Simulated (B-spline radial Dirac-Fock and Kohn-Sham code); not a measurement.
# Photoelectron lines of Sn⁴⁺ at 1540 eV

System: tin as Sn⁴⁺, [Kr] 4d10.

Input file task.json (cfg lists n, l and occupation; rrms is the nuclear radius in fm):

```json
{"items": [{
  "Z": 50,
  "q": 4,
  "cfg": [[1, 0, 2], [2, 0, 2], [2, 1, 6], [3, 0, 2], [3, 1, 6], [3, 2, 10], [4, 0, 2], [4, 1, 6], [4, 2, 10]],
  "A": 120,
  "rrms": 4.6519,
  "do": ["binding", "quiet", "photo"],
  "hv": [35.0, 39.0, 75.9, 183.0, 249.0, 268.0, 350.0, 520.0, 542.0, 723.0, 1340.0, 1540.0, 2530.0, 7500.0, 8070.0, 9230.0, 15500.0, 20600.0, 23800.0, 55600.0, 73100.0, 89200.0, 109000.0, 138000.0]
}]}
```

Command: `python xray_run.py task.json out`

Calculated with an atomic code on a B-spline grid, using Dirac-Hartree-Slater photoionisation with all multipoles and Dirac-Fock thresholds. The asymmetry parameter β is from the dipole term alone. Kinetic energies are from the vacuum level.

The last column is dσ/dΩ = σ/(4π) · [1 − (β/2) P₂(cos θ)] at θ = 90° from the beam of unpolarised light.

```tsv
subshell	electrons	binding (eV)	kinetic (eV)	σ (kb)	β	dσ/dΩ (kb/sr)
3s	2	940.7	599.3	44.2	1.99	5.26
3p1/2	2	813.0	727.0	60.7	1.55	6.70
3p3/2	4	770.5	769.5	124	1.57	13.7
3d3/2	4	546.9	993.1	126	1.23	13.1
3d5/2	6	538.4	1001.6	182	1.22	18.9
4s	2	198.6	1341.4	10.3	1.99	1.23
4p1/2	2	154.6	1385.4	11.6	1.69	1.31
4p3/2	4	147.0	1393.0	22.7	1.71	2.58
4d3/2	4	76.15	1463.8	14.1	1.32	1.50
4d5/2	6	75.09	1464.9	20.3	1.30	2.14
```

Branching ratios of the spin-orbit partners (statistical value in brackets): 3p 2.04 (2.00), 3d 1.45 (1.50), 4p 1.96 (2.00), 4d 1.44 (1.50).

Run: 3.5 s of CPU time on 1 thread of Intel(R) Xeon(R) Platinum 8559C (shared host), peak memory 0.35 GiB.
